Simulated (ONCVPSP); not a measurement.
**What the settings do to the ONCV potential of Pu**

Base potential:

```
Element                 : Pu
Generator               : ONCVPSP 4.0.1
Type                    : optimised norm-conserving Vanderbilt (ONCV)
Functional              : PBEsol
Relativity              : scalar-relativistic
Frozen core             : [Xe] 4f14 5d10
Valence charge          : 16
Reference configuration : 5f6 6s2 6p6 7s1.75 7p0.25
Partial waves           : 6s+7s: rc 2.00 bohr, ncon 4, nbas 8, qcut 5.6 1/bohr, 2 projectors; 6p+7p: rc 3.35 bohr, ncon 4, nbas 8, qcut 4.7 1/bohr, 2 projectors; d scattering state at 0.16 Ha: rc 2.55 bohr, ncon 4, nbas 7, qcut 4.5 1/bohr, 2 projectors, debl 0.5 Ha; 5f: rc 1.20 bohr, ncon 4, nbas 8, qcut 10.6 1/bohr, 3 projectors, debl 0.5 Ha
Local potential         : polynomial inside 1.15 bohr (lpopt 5, dvloc0 0 Ha)
Core correction         : none
```

In the d channel the program set the typed energies aside and used 0.050, 0.550 Ha.

All-electron outer shells of the reference configuration (PBEsol, scalar-relativistic, ld1.x):

```tsv
shell	level (eV)	outermost node (bohr)	outermost maximum (bohr)
5d	-106.32	0.41	0.76
6s	-49.49	0.75	1.29
6p	-22.82	0.85	1.56
7s	-4.14	1.69	3.47
5f	-2.39	0.42	0.99
7p	-1.14	2.18	5.11
```

Cutoffs, loose and tight: the cutoffs (Ha) at which the residual kinetic energy of the hardest occupied pseudo-wave falls to 1 and 0.1 mHa per electron. They do not see the model core or the augmentation charge, which bear on the density cutoff. Test errors are all-electron minus pseudo excitation energies from the reference, over the configurations 5f6 6s2 6p6 7s2 7p0; 5f6 6s2 6p6 7s1 7p0; 5f6 6s2 6p6 7s0 7p0; 5f6 6s2 6p6 7s1 7p1. A dash means not determined; rows that change the core or the reference have their own tests.

A true bound ghost makes a file unfit for plane-wave use even where its test errors are small: the radial tests pick states by their node count and pass the ghost by.

| change | outcome | cutoff, loose | cutoff, tight | bound ghosts | GHOST(+) flags above zero | largest test error (meV) |
| --- | --- | --- | --- | --- | --- | --- |
| base | generated, projector energies reset by the program | 55 Ha | 160 Ha | s, p, f | d | -12 |
| reference 5f6 6s2 6p6 7s2; wave 6p+7p: rc 3.35 bohr, ncon 4, nbas 8, qcut 4.7 1/bohr, 2 projectors becomes 6p: rc 3.35 bohr, ncon 4, nbas 8, qcut 4.7 1/bohr, 2 projectors, debl 0.8 Ha | generated, projector energies reset by the program | 55 Ha | 160 Ha | s, p, f | d | -32 over the solved tests; 1 of 4 tests not solved or not reliable |
| p: nproj 4 | generated, projector energies reset by the program | 55 Ha | 160 Ha | s, f | p, d | -12 |
| s: qcut 7.9 | failed: ERROR pspot: first pseudo wave function has node, program will stop | – | – | – | – | – |
| local potential polynomial inside 1.15 bohr (lpopt 5, dvloc0 1.5 Ha) | generated, projector energies reset by the program | 55 Ha | 160 Ha | s, p, f | d | -14 |
| functional LDA (Perdew-Wang 92) | generated, projector energies reset by the program | 55 Ha | 160 Ha | s, p, f | d | -13 |
| p: ncon 3, nbas 7 | generated, projector energies reset by the program | 55 Ha | 160 Ha | s, p, f | d | -13 |
| p: qcut 2.9 | generated, projector energies reset by the program | 55 Ha | 160 Ha | s, p, f | d | -21 |
| d: rc 2.4 | generated, projector energies reset by the program | 55 Ha | 160 Ha | s, p, f | d | -12 |
| all radii scaled by about 0.96 (s 1.92, p 3.22, d 2.44, f 1.14 bohr); local potential polynomial inside 1.10 bohr (lpopt 5, dvloc0 0 Ha) | generated, projector energies reset by the program | 59 Ha | 186 Ha | s, p, f | d | -12 |
| core [Xe] 4f14, valence charge 26; reference 5d10 5f6 6s2 6p6 7s1; waves now 6s+7s: rc 2.70 bohr, ncon 4, nbas 8, qcut 4.3 1/bohr, 2 projectors; 6p: rc 2.85 bohr, ncon 5, nbas 8, qcut 4.9 1/bohr, 2 projectors, debl 1.2 Ha; 5d: rc 1.15 bohr, ncon 4, nbas 9, qcut 15.2 1/bohr, 3 projectors, debl 2.3 Ha; 5f: rc 1.15 bohr, ncon 5, nbas 8, qcut 9.8 1/bohr, local; local potential the f channel | generated, projector energies reset by the program | 153 Ha | 188 Ha | s, p | s | +80 |
| s: nbas 7 | generated, projector energies reset by the program | 55 Ha | 160 Ha | s, p, f | d | -12 |

Question: What comes out with this change to the base: s: qcut 5.4; p: qcut 4.6; d: qcut 4.4; f: qcut 10.3?

Answer: outcome: generated, projector energies reset by the program; cutoff, loose: 55 Ha; cutoff, tight: 170 Ha; bound ghosts: s, p, f; GHOST(+) flags above zero: d; largest test error (meV): -12.

Timing: 13 timed runs behind this (1 unconverged or failed) lasted 0.32 to 8.3 s of wall time each (median 7.3 s), on one thread (processor not recorded).
